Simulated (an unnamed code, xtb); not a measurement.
Stretching the Ge1–Ge2 bond in Ge2H6 (SMILES [GeH3][GeH3]) (multiplicity 1 held, fragments rigid). Energies count from the point at 2.436 Å.
Geometry at that point (charge 0, multiplicity 1):
```xyz
8

Ge    -1.2141     0.0950    -0.0155
Ge     1.2141    -0.0950     0.0155
H     -1.8156    -0.8837    -1.0399
H     -1.6355     1.5247    -0.3991
H     -1.7954    -0.2307     1.3719
H      1.6355    -1.5247     0.3991
H      1.8156     0.8837     1.0399
H      1.7954     0.2307    -1.3719
```

Restricted levels (R-, RO-) in cc, def2 and unpolarised 6-31G sets keep to the state of the molecule at rest. U- levels take the lowest unrestricted solution at each point, which mixes spins at long bonds. Active spaces are followed from a long bond inwards. Of the coupled-cluster curves, these end over 12 kcal/mol above U-CCSD(T), on another limit or by the restricted method's failure: R-CCSD/cc-pVDZ. Curves can end on different states.

Correlated levels freeze the cores. Filled d and f shells under p-block atoms count as core.

Programs: unnamed code (Gaussian orbitals); xtb for the GFN methods.  The GFN methods have no spin term and hold the electronic entropy of 300 K.

Energies in eV.

```csv
R (Å),GFN2-xTB,U-MP2/cc-pVDZ,R-CCSD/cc-pVDZ,U-CCSD/cc-pVDZ,U-CCSD(T)/cc-pVDZ,"FIC-MRCISD+Q on CASSCF(2,2)/cc-pVDZ"
1.949,2.37,2.47,2.51,2.51,2.51,2.52
2.192,0.23,0.47,0.49,0.49,0.49,0.49
2.436,0.00,0.00,0.00,0.00,0.00,0.00
2.679,0.28,0.21,0.19,0.19,0.18,0.18
2.923,0.73,0.69,0.64,0.64,0.63,0.62
3.288,1.46,1.70,1.43,1.45,1.40,1.37
3.654,2.11,2.42,2.12,2.16,2.10,1.99
4.263,2.81,2.78,2.89,2.70,2.72,2.59
4.872,3.13,2.86,3.26,2.81,2.85,2.80
5.602,3.23,2.88,3.43,2.83,2.87,2.86
6.577,3.25,2.89,3.51,2.84,2.88,2.88
7.795,3.25,2.89,3.54,2.84,2.88,2.88
```

Doubts at one or more of the structures used: a spin-contaminated determinant (U-MP2/cc-pVDZ, U-CCSD/cc-pVDZ, U-CCSD(T)/cc-pVDZ); a restricted determinant that unrestricted orbitals would lower (R-CCSD/cc-pVDZ); other coupled-cluster roots lie near (R-CCSD/cc-pVDZ); T1 above 0.05 (U-CCSD/cc-pVDZ, U-CCSD(T)/cc-pVDZ).

The unnamed code is a program for electronic structure.
